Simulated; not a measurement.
C3H6SSi, SMILES `S[SiH2]C1=CC1`, charge 0, multiplicity 1.

(1) Give a relaxed structure at PBE0-D4/def2-TZVP. (Best estimate.)

Results:

(1) The program gave:
Cartesian coordinates in Å:
```
S -0.6540 -2.6666 0.3741
Si 0.4378 -1.2213 -0.7609
C 0.1580 0.4671 -0.1160
C 0.5815 1.5605 0.4400
C -0.8774 1.5365 0.1967
H 0.0205 -2.4331 1.5127
H -0.1097 -1.3460 -2.1331
H 1.8926 -1.5152 -0.7506
H 1.4137 2.1225 0.8308
H -1.5624 1.3798 1.0293
H -1.3006 2.1160 -0.6230
```
This is one stationary point; other conformers may exist.

Wall time of a run on this molecule (11 atoms): PBE0-D4/def2-TZVP relaxation, 14 s. It ran on 4 threads of AMD EPYC 9R45. The host was shared, and the program was a development build.
